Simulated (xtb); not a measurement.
Species: C₁₀H₈, SMILES `C=C1C=CC2=C1C=CC2=C` (charge 0, multiplicity 1).

Give a relaxed geometry from GFN2-xTB (xtb 6.7.1).

the end point of this relaxation (outside a Z-matrix the atoms follow the SMILES, hydrogens last).
Z-matrix (Å, degrees):
```
C
C 1 1.3718
C 2 1.4427 1 109.44
C 3 1.3509 2 107.88 1 0.00
H 4 1.0744 3 127.13 2 180.00
H 3 1.0754 4 126.71 5 0.00
C 1 1.4427 2 109.44 3 180.00
C 7 1.3509 1 107.88 2 0.00
H 8 1.0744 7 127.13 1 180.00
H 7 1.0754 8 126.71 9 0.00
C 1 1.4552 2 108.38 3 -0.01
C 11 1.3349 1 128.66 2 -180.00
H 12 1.0774 11 121.63 1 -0.01
H 12 1.0778 13 116.81 11 179.97
C 2 1.4552 1 108.38 7 -0.01
C 15 1.3349 2 128.66 1 -180.00
H 16 1.0774 15 121.63 2 -0.02
H 16 1.0778 17 116.81 15 179.95
```
